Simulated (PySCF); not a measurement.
Level of theory: PBE-D3(BJ)/def2-TZVP // B3LYP-D3(BJ)/def2-TZVP (PySCF). Gas-phase values, no solvent. One relaxed conformer stands for a flexible species; it need not be the lowest. Delta-SCF ions had no search for a lower state. 

Reference species (SMILES): `C#CCN` (neutral, multiplicity 1).

```
Property                                  Value
--------------------------------------  -------
vertical ionisation energy (Delta-SCF)  9.30 eV
HOMO–LUMO gap                           5.51 eV
```

Changed species: `CN=C=C`.

Q: What does the change do to the vertical ionisation energy (Delta-SCF) and HOMO–LUMO gap?

A: the vertical ionisation energy (Delta-SCF) decreases by 0.55 eV, to 8.75 eV; the HOMO–LUMO gap decreases by 0.99 eV, to 4.52 eV.
